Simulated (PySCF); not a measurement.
Gas-phase equilibrium of 1 mol NF3, 22 mol H2O at 1200 K and 1.00 bar, among 26 species (NH, O2, F2, N2, O, NO, F, HO2, HOF, H2O, H, FO, H2O2, O3, HF, H2, N2H2, NH2OH, N, N2O, NH3, F2O, NO2, NF3, NH2, OH). Only gases are allowed; each row takes one source of thermochemistry for all species, and Cantera finds the minimum.

Method: PySCF energies plus ideal-gas RRHO corrections (1 bar). Table values come from the NASA 1993 polynomials. † marks an energy on the PBE0/def2-TZVP geometry and frequencies; other levels use their own. 6-31G* has spherical d functions here. Open shells (unrestricted) among the columns below: O2 (multiplicity 3), O (multiplicity 3, electronic degeneracy 9), OH (multiplicity 2, electronic degeneracy 4); the rest are closed-shell singlets. Spin-orbit splitting is ignored; it lowers the true energy and changes the entropy of O, OH. B3LYP is the form with VWN-RPA correlation. The harmonic model lacks anharmonicity and excited electronic states, which grow with temperature; levels with a mode under 35 cm⁻¹ are left out. The table's entry may be an old estimate for OH (not checked at source).

Molecules larger than those listed are left out. Also missing: (HF)n, which can matter at low temperature or high pressure. Table species left out: FO2, HNO, HNO2, HNO3, H2F2, H3F3, H4F4, NF, NF2, NO3, N2H4.

With table thermochemistry: H2O 0.83, HF 0.12, O 4.4e-9, O2 0.030, OH 5.3e-6, N2 0.020.

How far does the composition move with the other sources (B3LYP/6-31G*, B3LYP/def2-TZVP†, HF/6-31G*, M06-2X/def2-TZVP†, PBE/def2-SVP, ωB97M-V/def2-TZVP†)?


```
thermochemistry     x H2O  x HF      x O     x O2    x OH   x N2
------------------  -----  ----  -------  -------  ------  -----
table                0.83  0.12   4.4e-9    0.030  5.3e-6  0.020
B3LYP/6-31G*         0.83  0.12   2.2e-9    0.030  1.1e-5  0.020
B3LYP/def2-TZVP†     0.83  0.12   2.5e-9    0.030  1.2e-5  0.020
HF/6-31G*            0.79  0.12    0.049  0.00010   0.020  0.020
M06-2X/def2-TZVP†    0.83  0.12   3.4e-9    0.030  6.8e-6  0.020
PBE/def2-SVP         0.83  0.12  1.3e-11    0.030  7.3e-7  0.020
ωB97M-V/def2-TZVP†   0.83  0.12   2.8e-9    0.030  7.6e-6  0.020
```
The most sensitive of these is O: it spans a factor of 10^9.6 over these rows; at this temperature one factor of ten is RT ln 10 = 23 kJ/mol.
